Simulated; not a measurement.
Isolated molecules relaxed with PBE0-D4/def2-TZVP; ΔE leaves out vibrations. CBS: MP2 limit from def2 TZ/QZ plus the TZ coupled-cluster correction, frozen cores. This one scheme is used for every species. Functionals use def2-TZVPP. B3LYP here is the variant with VWN-RPA as its local correlation; programs differ in this. Elements past krypton have def2 core potentials. For In outer-core shells are correlated without core-valence functions, which leaves a few kJ/mol of doubt a bond. Each species was taken in one conformer, which may not be the lowest.

`CC[O][InH2]` + `CNN` → `CN(C)N` + `C[O][InH2]`  (substitution at a C–C bond)

```csv
level,ΔE (kJ/mol),difference from CCSD(T)/CBS
PBE-D4,18.3,-3.1
r2SCAN-D4,18.5,-2.9
B3LYP-D4,18.6,-2.8
ωB97X-V,18.9,-2.5
B2PLYP,18.3,-3.1
B3LYP,18.7,-2.7
HF/def2-TZVPP,21.2,-0.2
HF/def2-QZVPP,21.3,-0.1
MP2/def2-QZVPP,19.6,-1.8
HF/CBS(def2),21.4,0.0
CCSD(T)/CBS,21.4,0
```

Largest T1 diagnostic among the species: 0.017.

In def2-TZVPP, CCSD(T) changes the Hartree–Fock value by −3.0 kJ/mol (the triples alone add −1.1 kJ/mol) and MP2 changes it by −3.5 kJ/mol.

CCSD(T)/CBS has its own doubt, a few kJ/mol and more with outer-core shells, so smaller differences from it don't rank the levels.

Wall-clock times of runs on species here (8 to 12 atoms): PBE-D4/def2-TZVPP single point (4 runs), 1.3 to 3.6 s each; PBE0-D4/def2-TZVP vibrational analysis (3 runs), 48 s to 5.3 min each. They ran on 2 to 4 threads of AMD EPYC 7R13 or Arm Neoverse V2 (where recorded). Some hosts were shared, and the program was a development build.
